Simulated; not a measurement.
Consider the redistribution: `CCB(N)O` + `C[SiH](N)CN` → `CCB(C)O` + `NC[SiH](N)N`.

Computed with an electronic-structure code on PBE0-D4/def2-TZVP structures; ΔE is electronic, products minus reactants. CBS: MP2 limit from def2 TZ/QZ plus the TZ coupled-cluster correction, frozen cores. Functionals use def2-TZVPP. B3LYP here is the variant with VWN-RPA as its local correlation; programs differ in this. One conformer a species, not always the lowest.

**Question.** Is it downhill or uphill in electronic energy at CCSD(T)/CBS, and by how much? (An estimate is asked.)

**Answer.** Computed: Uphill: ΔE = +39.5 kJ/mol.

**Question.** What do these levels give: ωB97M-V, B2PLYP, PBE0, B3LYP, MP2/def2-QZVPP, SCS-MP2/def2-QZVPP? (An estimate is asked.)

**Answer.** The program gave: ωB97M-V 41.5, B2PLYP 41.9, PBE0 43.2, B3LYP 42.4, MP2/def2-QZVPP 40.9, SCS-MP2/def2-QZVPP 40.3 kJ/mol.

Largest T1 diagnostic among the species: 0.011.

Wall times of runs on species here: CCSD(T)/def2-TZVPP single point (4 runs), 79 s to 16 min each. They ran on 4 threads of Arm Neoverse V1 or Arm Neoverse V2 (where recorded). Some shared hosts; development build.
